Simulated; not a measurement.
Consider the formal exchange of groups at a B–O bond: `CCCBO` + `NS` → `CCCBS` + `NO`.

Isolated molecules relaxed with PBE0-D4/def2-TZVP; ΔE leaves out vibrations. CCSD(T)/CBS adds triple-zeta CCSD(T) − MP2 to the extrapolated MP2 energy (def2 sets, frozen cores). This one scheme is used for every species. Functionals use def2-TZVPP. B3LYP here is the variant with VWN-RPA as its local correlation; programs differ in this. Each species was taken in one conformer, which may not be the lowest.

| level | ΔE (eV) |
| --- | --- |
| PBE-D4 | 1.68 |
| r2SCAN-D4 | 1.78 |
| PBE0-D4 | 1.75 |
| B3LYP-D4 | 1.80 |
| PBE0 | 1.79 |
| MP2/def2-TZVPP | 1.87 |
| HF/def2-QZVPP | 2.06 |
| CCSD/CBS(def2) | 1.89 |

Question: What does CCSD(T)/CBS give? (An estimate is asked.)

Answer: Computed: +1.85 eV. The listed levels differ from it by -0.17, -0.07, -0.10, -0.05, -0.06, 0.02, 0.21, 0.04 eV.

Largest T1 diagnostic among the species: 0.012.

In def2-TZVPP, CCSD(T) changes the Hartree–Fock value by −0.23 eV (the triples alone add −0.04 eV) and MP2 changes it by −0.16 eV. The D4 term adds −0.07 eV with B3LYP and −0.04 eV with PBE0; it sums over pairs of atoms, weighted by their polarisabilities, and B3LYP, whose exchange is more repulsive, gets the larger term.

CCSD(T)/CBS has its own doubt, a few kJ/mol and more with outer-core shells, so smaller differences from it don't rank the levels.

Wall-clock times of runs on species here (5 to 14 atoms): PBE-D4/def2-TZVPP single point (4 runs), 0.66 to 3.2 s each; CCSD(T)/def2-TZVPP single point (4 runs), 2.4 s to 4.1 min each. They ran on 2 to 4 threads of AMD EPYC 7R13 or Arm Neoverse V1. The hosts were shared, so the times are rough. The program was a development build.
